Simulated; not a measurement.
Program: an electronic-structure code.

Input file:

```yaml
crystal:
  periodic: [false, false, false]
  atoms:
    - { symbol: Sn, position_ang: [0.023498, -0.105982, -0.126754] }
    - { symbol: O, position_ang: [0.292862, 0.054738, 1.791228] }
    - { symbol: H, position_ang: [-0.450151, 0.341177, 2.373467] }
    - { symbol: C, position_ang: [2.049854, -0.336414, -0.715473] }
    - { symbol: H, position_ang: [2.396291, -1.063921, -1.456068] }
    - { symbol: H, position_ang: [2.085243, 0.58083, -1.360321] }
    - { symbol: H, position_ang: [2.823984, -0.092587, 0.077899] }
    - { symbol: H, position_ang: [-0.523248, 1.405023, -0.462834] }
    - { symbol: H, position_ang: [-0.989158, -1.624981, -0.243448] }
basis:
  gaussian: { orbitals: def2-SVP }
hamiltonian:
  xc: pbe0
  dispersion: d4
md:
  timestep: 0.5
  n_steps: 25
  ensemble: nvt_nose_hoover
  temperature: 2000.0
  initial_velocities: maxwell_boltzmann
  seed: 487
  nose_hoover: { tau: 50.0, chain_length: 3 }
  dt: 0.5
```

Launched with:

```bash
$ dft run input.yaml --threads 1 --pin off --max-ram 2048MiB --backend cpu --events-out ev --progress --plain --runs-dir out
```

Q: Does this input run?

A: The input was rejected before any iteration.

```
Error: YAML parse error: error: line 26 column 3: unknown field `dt`, expected one of timestep, n_steps, ensemble, temperature, temperature_schedule, friction, pressure, stress_2d, fix_cell, beads, quantum_up_to, nose_hoover, initial_velocities, initial_site_velocities, seed, constraints, density_extrapolation, masses
  --> <input>:26:3
   |
24 |   seed: 487
25 |   nose_hoover: { tau: 50.0, chain_length: 3 }
26 |   dt: 0.5
   |   ^ unknown field `dt`, expected one of timestep, n_steps, ensemble, temperature, temperature_schedule, friction, pressure, stress_2d, fix_cell, beads, quantum_up_to, nose_hoover, initial_velocities, initial_site_velocities, seed, constraints, density_extrapolation, masses
```

The PBE0-D4/def2-SVP dynamics run behind this (9 atoms in its input) lasted 0.02 s of wall time on one thread of Arm Neoverse V2. The host was shared, so the time is rough. The program was a development build.
